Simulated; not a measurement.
All-electron atom: Pd4+ in [Kr] 4d5 4f1 (not the ground configuration). Method: Dirac Kohn-Sham, LDA (Slater exchange, VWN5 correlation), spin-unpolarised, spherical densities, finite nucleus; open shells are shared between the two j in proportion to 2j + 1; Fermi nuclear charge, rms radius 4.5318 fm; computed with a radial shooting solver on a logarithmic mesh with Libxc functionals.

Radial electron density D(r) = 4 pi r^2 rho(r):

| r (bohr) | D(r) (e/bohr) |
|---|---|
| 0.002958 | 7.446 |
| 0.003946 | 11.70 |
| 0.005263 | 17.84 |
| 0.007019 | 26.12 |
| 0.009287 | 35.98 |
| 0.01239 | 46.72 |
| 0.01652 | 55.54 |
| 0.02204 | 59.30 |
| 0.02916 | 56.88 |
| 0.03889 | 51.76 |
| 0.05186 | 52.25 |
| 0.06917 | 62.73 |
| 0.09226 | 73.30 |
| 0.1221 | 68.42 |
| 0.1628 | 52.62 |
| 0.2172 | 50.22 |
| 0.2896 | 58.55 |
| 0.3832 | 48.34 |
| 0.5111 | 24.40 |
| 0.6817 | 15.48 |
| 0.9093 | 16.19 |
| 1.213 | 10.98 |
| 1.605 | 4.386 |
| 2.14 | 1.212 |
| 2.854 | 0.3970 |
| 3.807 | 0.1578 |
| 5.037 | 0.03856 |
| 6.719 | 0.003282 |

D(r) has 4 maxima, at r = 0.0226, 0.0984, 0.299, 0.860 bohr, and minima at 0.0446, 0.194, 0.687 bohr, inside which lie 2.04, 11.16, 29.17 electrons.

The run behind this needed 0.11 s on one thread (processor not recorded).
